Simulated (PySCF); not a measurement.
**`p1c(Cl)pcc(C)c1`, C5H5ClP2**

Cartesian coordinates in Å; atom numbers follow the order of the lines, from 1:
```xyz
13

C    -2.0175    0.0250   -0.0448
C    -0.5141    0.0094    0.0018
C     0.1068   -0.8763    0.8665
P     1.7927   -1.1575    1.1498
C     2.5289   -0.0280    0.0525
Cl    4.2741   -0.0423    0.0887
P     1.8582    1.1132   -1.0760
C     0.1593    0.8736   -0.8486
H    -2.3907    1.0419   -0.1447
H    -2.3629   -0.5454   -0.9073
H    -2.4445   -0.4199    0.8503
H    -0.5401   -1.5017    1.4722
H    -0.4547    1.5085   -1.4783
```

The calculation used PySCF, GIAO KT3/pcSseg-1 magnetisability, rotational g tensor and spin-rotation constants, non-relativistic, gas phase. Geometry: GFN2-xTB.

Task: What are the magnetisability and the molar susceptibility?

Result: Isotropic -1494 × 10⁻³⁰ J/T², or -90.0 × 10⁻⁶ cm³/mol; principal values -2169, -1218, -1095 × 10⁻³⁰ J/T², anisotropy 1018 × 10⁻³⁰ J/T² (root of half the summed squared differences of the principal values). The susceptibility is in cgs units.

Task: Split it along the inertial axes a, b, c into diamagnetic and paramagnetic parts about the centre of mass, with the quadrupole moment.

Result: 
| axis | χ (10⁻⁶ cm³/mol) | diamagnetic (10⁻⁶ cm³/mol) | paramagnetic (10⁻⁶ cm³/mol) | summed x² of all electrons (Å²) | quadrupole Θ (D Å) |
| --- | --- | --- | --- | --- | --- |
| a | -73.4 | -570.4 | 497.0 | 329.1 | +6.32 |
| b | -66.0 | -1464.3 | 1398.4 | 118.5 | -1.97 |
| c | -130.6 | -1898.9 | 1768.3 | 16.0 | -4.36 |

Anisotropies 2χaa − χbb − χcc = +49.8 and 2χbb − χaa − χcc = +72.1 × 10⁻⁶ cm³/mol. Θ is traceless in Buckingham's convention.

Task: And the rotational g tensor?

Result: 
```csv
axis,rotational constant (GHz),g,nuclear part,electronic part
a,2.4680,-0.0555,0.5208,-0.5763
b,0.8639,-0.0204,0.5471,-0.5676
c,0.6425,+0.0047,0.5385,-0.5337
```
Asymmetric top; isotopes 12C, 35Cl, 1H, 31P; no vibrational averaging.

Timing: the PySCF run behind this (13 atoms in its input) took 64 s on one thread of Arm Neoverse N1, with a peak memory of 0.67 GiB. The host was shared with other jobs, which can slow a run.
